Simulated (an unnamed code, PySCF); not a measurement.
Breaking the Be1–H2 bond in BeClH (SMILES [BeH][Cl]) (multiplicity 1 held, fragments rigid). Energies count from the point at 1.323 Å.
Geometry at that point (charge 0, multiplicity 1):
```xyz
3

Be     0.000     0.000    -1.335
H      0.000     0.000    -2.658
Cl     0.000     0.000     0.471
```

R- and RO- levels are restricted; in cc, def2 and unpolarised 6-31G sets they are followed outwards from rest. Unrestricted levels (U-) break spin symmetry where that is lower. Active spaces are followed from a long bond inwards. Curves can end on different states.

Correlated levels freeze the cores. Rows in 3-21G, 6-31G* carry no dispersion term and start afresh at each structure (6-31G* with six Cartesian d functions). MP2/6-31G* freezes PySCF's default core, which is smaller on s-block atoms.

Run with the unnamed code; PySCF for 3-21G rows, 6-31G* rows. Values without a source in brackets are computed.

```csv
level,energy at R = 4.233 Å (kcal/mol)
R-HF/3-21G,167.33
U-HF/6-31G*,73.67
R-B3LYP/6-31G*,130.15
U-wB97X-V/aug-cc-pV(T+d)Z,___
R-MP2/6-31G*,___
R-CCSD(T)/aug-cc-pV(T+d)Z,89.83
"SC-NEVPT2 on CASSCF(2,2)/aug-cc-pV(T+d)Z",89.39
"FIC-NEVPT4(SD) on CASSCF(2,2)/aug-cc-pV(T+d)Z",93.40
"FIC-MRCISD+Q on CASSCF(2,2)/aug-cc-pV(T+d)Z",94.04
```

This far out, coupled cluster on a closed-shell reference fails (its curves end too high or turn over), so the R-CCSD(T) value of 89.83 kcal/mol reflects that failure of the method and is not the bond's true energy.

Task: Fill in the missing entries.

Result: 
- U-wB97X-V/aug-cc-pV(T+d)Z, energy at R = 4.233 Å (kcal/mol): 96.15
- R-MP2/6-31G*, energy at R = 4.233 Å (kcal/mol): 123.46

Doubts at one or more of the structures used: a restricted determinant that unrestricted orbitals would lower (R-HF/3-21G, R-B3LYP/6-31G*, R-MP2/6-31G*, R-CCSD(T)/aug-cc-pV(T+d)Z); a spin-contaminated determinant (U-HF/6-31G*, U-wB97X-V/aug-cc-pV(T+d)Z); other coupled-cluster roots lie near (R-CCSD(T)/aug-cc-pV(T+d)Z); T1 above 0.05 (R-CCSD(T)/aug-cc-pV(T+d)Z).
